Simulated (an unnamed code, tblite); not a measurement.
Series Mo(CH)X3: vertical triplet (eV) at several levels, gas phase, relaxed structures; the unnamed code, xTB through tblite. Core potentials for Mo in the def2 sets, no spin–orbit coupling. xTB has no spin-polarisation term. Names give formal oxidation states. The structures are stationary points that may keep the symmetry of their start. Remarks come from the PBE and PBE0 runs and from stability tests at other levels; not every state was tested. HOMO above LUMO (over both spins in singlets and doublets, within one spin in higher multiplets; at PBE or PBE0), or a gap under 0.15 eV within one spin, warns that the state may not be the lowest or that an electron is smeared out.

| species | state | geometry | GFN1-xTB | GFN2-xTB | PBE-D4/def2-TZVP | r2SCAN-D4/def2-TZVP | PBE0-D4/def2-TZVP | remarks |
| --- | --- | --- | --- | --- | --- | --- | --- | --- |
| Mo(CH)Cl3 (CHCl3Mo) | singlet | PBE0-D4/def2-SVP | 2.91 | 2.02 | 2.51 | 2.40 | 2.38 | restricted SCF unstable in HF, gap within one spin near zero at PBE or PBE0 (triplet) |
| Mo(CH)(OtBu)3 (C13H28MoO3) | singlet | PBE-D4/def2-SVP | 3.79 | 3.11 | 3.64 | 3.46 | 3.35 | restricted SCF unstable in HF |

Estimate the rows for Mo(CH)(OH)3 (CH4MoO3) (singlet, r2SCAN-D4/def2-SVP geometry).


```tsv
species	state	geometry	GFN1-xTB	GFN2-xTB	PBE-D4/def2-TZVP	r2SCAN-D4/def2-TZVP	PBE0-D4/def2-TZVP	remarks
Mo(CH)(OH)3 (CH4MoO3)	singlet	r2SCAN-D4/def2-SVP	3.92	2.75	3.71	3.52	3.41	restricted SCF unstable in HF
```

Over the 3 species that have every level, the mean is 3.54 at GFN1-xTB, 2.63 at GFN2-xTB, 3.29 at PBE-D4/def2-TZVP, 3.13 at r2SCAN-D4/def2-TZVP, 3.04 at PBE0-D4/def2-TZVP.

Time and hardware: PBE-D4/def2-SVP relaxation in the unnamed code (45 atoms), 40 s on one NVIDIA H100 GPU, with 2 threads. The hosts and some GPUs were shared, and the unnamed code was a development build.
